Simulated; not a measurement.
Nd+, 59 electrons, occupied as [Xe] 4f4 5d1 (not the ground configuration).

Calculated with a radial shooting solver on a logarithmic mesh with Libxc functionals: Dirac Kohn-Sham, PBEsol, spin-unpolarised, spherical densities, point nucleus; open shells fill j = l - 1/2 first.

Energy parts (hartree):
part                       energy
total                  -9626.1402
kinetic                10381.3553
electron-nucleus      -23516.4403
Hartree                 3728.4620
exchange-correlation    -219.5171

Orbitals (lengths in bohr, moments of r in powers of bohr; <r^-3> diverges for s and p1/2):
orbital  occ.  eigenvalue (hartree)      <r^2>      <r^4>  <r^-3>      <r>  small-component weight
1s1/2       2             -1593.011  0.0007602  1.528e-06       -  0.02363                4.95e-02
2s1/2       2             -257.6689    0.01198  0.0002482       -   0.1005                1.08e-02
2p1/2       2             -243.7951   0.008754  0.0001552       -  0.08423                1.09e-02
2p3/2       4             -224.6951    0.01001  0.0001968    7947  0.09065                1.02e-02
3s1/2       2             -56.00186    0.08102   0.009946       -   0.2661                3.35e-03
3p1/2       2             -50.07716    0.07603   0.009178       -   0.2557                3.29e-03
3p3/2       4             -46.26511    0.08339    0.01097    1632   0.2682                3.10e-03
3d3/2       4             -35.94244    0.06763   0.008227   270.1   0.2395                2.98e-03
3d5/2       6             -35.11813    0.06971   0.008697   243.8   0.2434                2.92e-03
4s1/2       2             -11.24280     0.4167     0.2529       -   0.6074                1.04e-03
4p1/2       2              -9.00785     0.4430     0.2942       -   0.6239                9.75e-04
4p3/2       4              -8.17945     0.4839     0.3511   355.4   0.6522                9.09e-04
4d3/2       4              -4.50657     0.5716     0.5348   49.02   0.7016                7.55e-04
4d5/2       6              -4.36026     0.5882     0.5666   43.75   0.7117                7.38e-04
4f5/2       4              -0.21827      1.788      12.62   4.919    1.122                3.67e-04
4f7/2       0              -0.20359      1.884      14.55   4.736    1.146                3.59e-04
5s1/2       2              -1.63209      2.459      9.015       -    1.478                2.19e-04
5p1/2       2              -1.03968      3.188      15.88       -    1.674                1.71e-04
5p3/2       4              -0.92958      3.558      19.87   46.54    1.768                1.54e-04
5d3/2       1              -0.22543      10.67      222.6   2.395    2.978                5.48e-05
5d5/2       0              -0.21851      11.18      244.5   2.080    3.049                5.22e-05

The highest occupied level is 4f5/2 at -5.940 eV. The configuration is held as typed, so some empty levels lie below it. Summed over all electrons, <r^2> = 54.24 bohr^2, which gives a Langevin (diamagnetic) susceptibility term of -43 x 10^-6 cm^3/mol. The density falls to 0.001 e/bohr^3 at r = 4.14 bohr.

Run time: the run behind this needed 0.19 s (wall time) on one thread (processor not recorded).
